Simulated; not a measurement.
`CCCCCCCCCCCC`, relaxed as a singlet with RKS PBE-D4/def2-SVP, starting from the GFN2-xTB geometry. Force threshold 0.03 eV/Å.

Start:

Cartesian coordinates in Å:
```
C 1.460 -0.497 4.820
C 2.717 -0.905 4.059
C 2.497 -2.092 3.119
C 1.444 -1.866 2.032
C 1.777 -0.704 1.099
C 0.865 -0.634 -0.127
C -0.582 -0.287 0.221
C -1.498 -0.212 -1.002
C -1.189 0.962 -1.928
C -2.206 1.073 -3.062
C -1.900 2.239 -3.999
C -2.913 2.340 -5.132
H 1.693 0.279 5.546
H 0.705 -0.109 4.141
H 1.041 -1.350 5.350
H 3.494 -1.180 4.777
H 3.088 -0.050 3.490
H 2.197 -2.958 3.715
H 3.450 -2.337 2.643
H 0.473 -1.702 2.501
H 1.367 -2.782 1.440
H 1.708 0.239 1.643
H 2.810 -0.817 0.759
H 0.891 -1.592 -0.653
H 1.262 0.126 -0.804
H -0.605 0.671 0.746
H -0.979 -1.047 0.897
H -2.530 -0.113 -0.654
H -1.430 -1.146 -1.564
H -0.193 0.846 -2.360
H -1.194 1.889 -1.349
H -3.205 1.201 -2.640
H -2.209 0.142 -3.634
H -0.900 2.111 -4.417
H -1.903 3.169 -3.427
H -2.674 3.174 -5.788
H -3.915 2.490 -4.735
H -2.916 1.428 -5.724
```

Q: Estimate the energy that the relaxation releases and the steps that it takes.

A: 23.3 kJ/mol, in 4 steps; 21 s on 4 threads of Arm Neoverse V1 on a shared host. No frequencies were taken in this run, so the end may be a saddle point.

Q: Does the start keep its bonding?

A: By distances, no bond broke or formed. The bond that changes most is C12–H37, from 1.09 to 1.11 Å (atoms count from 1).

Q: Predict the relaxed structure.

A: 
```csv
atom,x (Å),y (Å),z (Å)
C1,1.4686,-0.4833,4.8557
C2,2.7316,-0.9176,4.1091
C3,2.5308,-2.1082,3.1575
C4,1.4930,-1.9032,2.0436
C5,1.8051,-0.7418,1.0921
C6,0.8697,-0.6356,-0.1204
C7,-0.5879,-0.3050,0.2242
C8,-1.5235,-0.1958,-0.9878
C9,-1.2250,0.9711,-1.9354
C10,-2.2209,1.0920,-3.0918
C11,-1.9298,2.2552,-4.0451
C12,-2.9333,2.3717,-5.1927
H13,1.6849,0.3279,5.5801
H14,0.6864,-0.1049,4.1654
H15,1.0245,-1.3280,5.4241
H16,3.5186,-1.1884,4.8461
H17,3.1443,-0.0523,3.5449
H18,2.2389,-2.9998,3.7564
H19,3.5102,-2.3630,2.6943
H20,0.4869,-1.7627,2.4955
H21,1.4202,-2.8418,1.4500
H22,1.7796,0.2210,1.6504
H23,2.8525,-0.8495,0.7311
H24,0.8992,-1.5915,-0.6928
H25,1.2705,0.1390,-0.8091
H26,-0.6180,0.6496,0.7987
H27,-0.9889,-1.0810,0.9110
H28,-2.5714,-0.1000,-0.6263
H29,-1.4928,-1.1502,-1.5618
H30,-0.1986,0.8709,-2.3533
H31,-1.2190,1.9216,-1.3539
H32,-3.2509,1.2022,-2.6812
H33,-2.2332,0.1386,-3.6683
H34,-0.9017,2.1400,-4.4564
H35,-1.9123,3.2050,-3.4648
H36,-2.6958,3.2215,-5.8643
H37,-3.9652,2.5254,-4.8124
H38,-2.9470,1.4504,-5.8123
```
Bond lengths: 11 × C–C 1.53 to 1.54 Å; 26 × C–H 1.11 Å.
